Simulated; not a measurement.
Reactions of `BC(F)CC`.

Computed with an electronic-structure code on PBE0-D4/def2-TZVP structures; ΔE is electronic, products minus reactants. CBS: MP2 limit from def2 TZ/QZ plus the TZ coupled-cluster correction, frozen cores. This one scheme is used for every species, atoms too. Functionals use def2-TZVPP. Open shells (•) are unrestricted, without spin–orbit coupling. Spin–orbit coupling would lower the free atoms: a little for B, C, F. Elements past krypton have def2 core potentials. For Br, Zr outer-core shells are correlated without core-valence functions, so the limit isn't a true one: a few kJ/mol of doubt a bond, and 10 to 20 or more in all where bonds break to atoms. Scalar relativity is left out up to krypton. Each species was taken in one conformer, which may not be the lowest. Close contacts that the SMILES don't draw, and that count in the energies: Cl···B 2.13 Å in `BC(Cl)CC`.

| reaction | CCSD(T)/CBS(def2) (kJ/mol) |
| --- | --- |
| `BC(F)CC` → `CBC(C)F` | -59 |
| `BC(F)CC` → `BC(C)F` + `[CH2]` (triplet) | ? |
| `BC(F)CC` + `C=N` → `BC(F)CN=C` + CH₄ | 8 |
| `BC(F)CC` + `C[SiH](F)P` → `BP[SiH](C)F` + `CCCF` | -56 |
| `BC(F)CC` + NH₃ → `CCC(N)F` + BH₃ | ? |
| `BC(F)CC` + HBr → `BBr` + `CCCF` | ? |
| `BC(F)CC` + `O[SiH3]` → `BO[SiH3]` + `CCCF` | -149 |
| `BC(F)CC` + `[CH3][Zr]([NH2])([OH])[OH]` → `C[O][Zr]([CH3])([NH2])[OH]` + `BC(C)F` | 46 |
| `BC(F)CC` + HCl → `BC(Cl)CC` + H–F | -50 |
| `BC(F)CC` → B• + 3 C• + F• + 8 H• | 4939 |

Q: Fill in the missing values. (An estimate is asked.)

A: The calculation gave: `BC(F)CC` → `BC(C)F` + `[CH2]` (triplet): +433.2 kJ/mol; `BC(F)CC` + NH₃ → `CCC(N)F` + BH₃: +22.9 kJ/mol; `BC(F)CC` + HBr → `BBr` + `CCCF`: -99.6 kJ/mol.

Largest T1 diagnostic: 0.016, for `[CH3][Zr]([NH2])([OH])[OH]`.

Wall-clock times of runs on species here (2 to 15 atoms): PBE0-D4/def2-TZVPP single point (22 runs), 0.15 to 4.6 s each on 2 to 4 threads, plus one NVIDIA H100 GPU for 2 of the runs; PBE0-D4/def2-TZVP vibrational analysis (17 runs), 1.2 s to 4.1 min each on 2 to 4 threads, plus one NVIDIA H100 GPU for 2 of the runs. They ran on various AMD EPYC, Arm Neoverse and Intel Xeon processors (where recorded). Some hosts and some GPUs were shared, and the program was a development build.
